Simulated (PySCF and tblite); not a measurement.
Results of a calculation; reference values are marked as such.
5 regioisomers of C₆H₅ClO:

| isomer | SMILES |
| --- | --- |
| A | [CH2:1]=[C:2]1[CH:3]=[C:4]([OH:5])[C:6]([Cl:7])=[CH:8]1 |
| B | [OH:1]/[CH:2]=[C:3]1\[CH:4]=[CH:5][C:6]([Cl:7])=[CH:8]1 |
| C | [OH:1][C:2]1=[CH:3][CH:4]=[CH:5]/[C:6]1=[CH:7]\[Cl:8] |
| D | [OH:1]/[CH:2]=[C:3]1\[CH:4]=[CH:5][CH:6]=[C:7]1[Cl:8] |
| E | [CH2:1]=[C:2]1[CH:3]=[CH:4][C:5]([Cl:6])=[C:7]1[OH:8] |

Protocol: conformer search, at most 4 conformers an isomer, GFN2-xTB geometries, energies PBE0/def2-SVP (IEF-PCM, benzene) (D3(BJ) added where defined), GIAO shieldings KT3/pcSseg-1 (IEF-PCM, benzene), weights at 298.15 K with GFN2-xTB thermal terms. Programs: PySCF with density fitting and tblite.

Q: What shifts does each isomer give (ppm; of two unlike H on one atom, a is the less shielded)?

A: 
A: ¹H (against TMS): 6.04 (H8, 1H), 5.75 (H1a, 1H), 5.70 (H1b, 1H), 5.29 (H3, 1H). ¹³C (against TMS): 151.4 (C4), 140.5 (C2), 130.4 (C6), 117.4 (C1), 115.7 (C8), 87.9 (C3).

B: ¹H (against TMS): 7.10 (H2, 1H), 6.49 (H4, 1H), 6.28 (H5, 1H), 6.00 (H8, 1H). ¹³C (against TMS): 148.8 (C2), 128.4 (C6), 124.3 (C5), 119.4 (C3), 111.8 (C8), 103.9 (C4).

C: ¹H (against TMS): 7.07 (H7, 1H), 6.19 (H4, 1H), 5.69 (H5, 1H), 5.06 (H3, 1H). ¹³C (against TMS): 150.0 (C2), 136.7 (C6), 130.1 (C7), 128.7 (C4), 101.8 (C5), 96.9 (C3).

D: ¹H (against TMS): 7.33 (H2, 1H), 6.41 (H5, 1H), 6.26 (H4, 1H), 6.11 (H6, 1H). ¹³C (against TMS): 149.6 (C2), 121.6 (C5), 121.2 (C7), 118.6 (C6), 118.2 (C3), 102.3 (C4).

E: ¹H (against TMS): 6.28 (H1a, 1H), 6.06 (H4, 1H), 5.87 (H1b, 1H), 5.50 (H3, 1H). ¹³C (against TMS): 143.7 (C7), 139.3 (C2), 127.7 (C4), 118.3 (C1), 108.1 (C5), 105.3 (C3). H not on carbon is left out.

H on N, O and S are left out: they exchange, and hydrogen bonds move them by several ppm. Shifts are unscaled: against experiment ¹³C can be off by 15 ppm or more and ¹H by 0.8 ppm. The search found a single conformer for at least one isomer; other rotamers may be missing.

Cost: the run behind this (13 atoms in its input) took 3 min of wall time on one thread of Arm Neoverse V2, with a peak memory of 0.99 GiB. The host was shared, so the time is rough.
